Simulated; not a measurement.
Reactions of `FCCCOCF`.

Program: an electronic-structure code. Geometries: PBE0-D4/def2-TZVP. ΔE: electronic, gas phase. CCSD(T)/CBS is the MP2 limit (def2-TZVPP, def2-QZVPP) plus CCSD(T) − MP2 in def2-TZVPP, frozen cores. This one scheme is used for every species. Functionals use def2-TZVPP. One conformer a species, not always the lowest.

```tsv
reaction	ωB97M-V (eV)	CCSD(T)/CBS(def2) (eV)
`FCCCOCF` + NH₃ → `NCOCF` + `CCF`	0.13	0.16
`FCCCOCF` + H₂ → fluoromethane + `CCOCF`	-0.46	-0.48
`FCCCOCF` + `C=C(C)Cl` → `C/C(Cl)=C/CF` + `CCOCF`	-0.01	-0.02
`FCCCOCF` + `OC(F)(F)F` → `FCCOC(F)(F)F` + `COCF`	0.58	0.60
`FCCCOCF` + ethanol → `CCOCCF` + `COCF`	0.46	0.48
`FCCCOCF` + `FBS` → `FBSCF` + `OCCCF`	0.19	0.15
`FCCCOCF` + `[OH][AlH][OH]` → `[OH][AlH][O]CF` + `OCCCF`	0.11	0.13
```

Largest T1 diagnostic: 0.014, for `FBS`.

Wall-clock times of runs on species here: PBE0-D4/def2-TZVP vibrational analysis (15 runs), 0.15 s to 5.8 min each. They ran on 2 to 8 threads of various AMD EPYC, Arm Neoverse and Intel Xeon processors (where recorded). Some shared hosts; development build.
